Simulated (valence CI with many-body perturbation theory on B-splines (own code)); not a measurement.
# Lv12+: fill in the table

Computed by valence CI with perturbative core correlation (CI+MBPT): four valence electrons over a frozen Dirac-Fock core [Rn] 5f14, a basis of 9 s, 9 p, 10 d, 8 f, 5 g, 3 h, 1 i functions for each j, with the one-electron correlation potential Σ1 (screened to all orders), the two-electron term Σ2, the three-electron term Σ3, Breit, model QED; selected single and double excitations, second order for the rest, scaled by the run's own slope (own B-spline code, finite nucleus).

No measured levels were compared; by estimate terms of the open shell hold to 2 to 4 % of their energy, and close levels can change places. Core correlation moves these levels by up to 16000 cm⁻¹, and in measured spectra 5 to 20 % of such shifts remained as error; rates that hang on mixing are uncertain with them. The list stops below the first excitations out of the core. The start configuration was taken from a lighter ion of the sequence.

| Level | E (cm⁻¹) |
| --- | --- |
| (6d3/2^4) J=0 | 0.0 |
| (6d3/2^3 6d5/2) J=1 | 49445 |
| (6d3/2^3 6d5/2) J=4 | ? |
| (6d3/2^3 6d5/2) J=2 | 65032 |
| (6d3/2^3 6d5/2) J=3 | ? |
| (6d3/2^2 6d5/2^2) J=0 [a] | ? |
| (6d3/2^2 6d5/2^2) J=2 [a] | ? |
| (6d3/2^2 6d5/2^2) J=4 [a] | 113710 |
| (6d3/2^2 6d5/2^2) J=3 [a] | 114850 |
| (6d3/2^2 6d5/2^2) J=5 | 120720 |
| (6d3/2^2 6d5/2^2) J=1 | 123190 |
| (6d3/2^2 6d5/2^2) J=6 | ? |
| (6d3/2^2 6d5/2^2) J=3 [b] | 128520 |
| (6d3/2^2 6d5/2^2) J=2 [b] | 129630 |
| (6d3/2^2 6d5/2^2) J=4 [b] | 130040 |
| (6d3/2^2 6d5/2^2) J=2 [c] | 143870 |
| (6d3/2^2 6d5/2^2) J=4 [c] | 149050 |
| (6d3/2^2 6d5/2^2) J=2 [d] | 161150 |
| (6d3/2 6d5/2^3) J=4 [a] | ? |
| (6d3/2 6d5/2^3) J=3 [a] | 175450 |

Levels are named by their leading jj configuration (3d3/2^4 stands for four electrons in 3d with j = 3/2), which in mixed levels can hold well under half, so a name can repeat and another be missing. Letters in brackets count levels of one name in rising energy.

**Question.** The levels stand in rising order. What does the calculation give for the missing energies?

**Answer.** (6d3/2^3 6d5/2) J=4 64571; (6d3/2^3 6d5/2) J=3 69415; (6d3/2^2 6d5/2^2) J=0 [a] 109910; (6d3/2^2 6d5/2^2) J=2 [a] 110490; (6d3/2^2 6d5/2^2) J=6 125110; (6d3/2 6d5/2^3) J=4 [a] 175050.

Time and hardware: the calculation behind this needed 5.8 min of wall time on one thread of Intel Xeon at 2.3 GHz. The host was shared with other jobs.
